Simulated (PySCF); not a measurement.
Gas-phase reaction: 4 GaH + 4 CH4 ⇌ 2 Ga2H6 + C4H8 (1-butene)

Energies from PySCF, thermal terms from the rigid-rotor harmonic-oscillator model, ideal gas at 1 bar. S°(298 K) at PBE0/def2-TZVP differs from the NASA 1993 table for C4H8 (1-butene) (-15 J/mol/K); whether the harmonic model or the table's entry is off was not settled. † marks an energy on the PBE0/def2-TZVP geometry and frequencies. MP2 freezes the core. All species are closed-shell singlets. Ga: all electrons, no relativistic terms. GaH, Ga2H6: computed as isolated molecules; such fragments, hydroxides, amides, oligomers or adducts are transient or little studied in the gas. MP2 isn't extrapolated to the basis-set limit; its ΔH°(298 K) is -279.2 kJ in def2-SVP and -309.2 kJ in def2-TZVPP. The harmonic model lacks anharmonicity and excited electronic states, which grow with temperature; levels with a mode under 35 cm⁻¹ are left out. Internal rotation in C4H8 (1-butene) is treated as a harmonic vibration of one conformer, which makes the entropy rough.

```json
[
 {"level": "M06-2X/def2-TZVP†", "ΔE electronic, kJ": "-187", "ΔH°(298 K), kJ": "-210", "ΔS°(298 K), J/K": "-657", "ΔG°(2000 K), kJ": "991"},
 {"level": "MP2/def2-SVP†", "ΔE electronic, kJ": "-257", "ΔH°(298 K), kJ": "-279", "ΔS°(298 K), J/K": "-657", "ΔG°(2000 K), kJ": "921"},
 {"level": "PBE0/def2-SVP†", "ΔE electronic, kJ": "-240", "ΔH°(298 K), kJ": "-262", "ΔS°(298 K), J/K": "-657", "ΔG°(2000 K), kJ": "938"},
 {"level": "ωB97M-V/def2-TZVP†", "ΔE electronic, kJ": "-187", "ΔH°(298 K), kJ": "-210", "ΔS°(298 K), J/K": "-657", "ΔG°(2000 K), kJ": "991"},
 {"level": "ωB97X-V/def2-TZVP†", "ΔE electronic, kJ": "-242", "ΔH°(298 K), kJ": "-264", "ΔS°(298 K), J/K": "-657", "ΔG°(2000 K), kJ": "936"}
]
```
ΔH° is lowest at MP2/def2-SVP† and highest at M06-2X/def2-TZVP†. No reference value is set beside these.
